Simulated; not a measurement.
Problem. These are the eigenvalues of the occupied orbitals of an atom or ion with whole-number occupations (eV). Method: scalar-relativistic Kohn-Sham, BLYP, spin-polarised, spherical densities, finite nucleus; Fermi nuclear charge, rms radius of each element as measured or else 0.836 A^(1/3) + 0.57 fm; computed with a radial shooting solver on a logarithmic mesh with Libxc functionals.

1s up: -137085.3
1s down: -137079.7
2s up: -32464.16
2s down: -32459.67
2p up: -28049.85
2p down: -28043.81
3s up: -13170.67
3s down: -13148.46
3p up: -11900.77

Which element is it, and in what charge state? The configuration may be excited. Open shells, if any, are filled with parallel spins first.

Solution. Z = 96, curium, charge +83: Cm83+ in [Ne] 3s2 3p1. The list shows which subshells hold electrons but not how many an open one holds; the 1s level, -5037.8 hartree, gives Z - s = 100.4 by -(Z - s)^2/2, which with screening and relativity narrows Z to a few neighbours, and the depths of the outer levels then fix element, charge and occupations together.

Time and hardware: the run behind this took 0.14 s of wall time on one thread (processor not recorded).
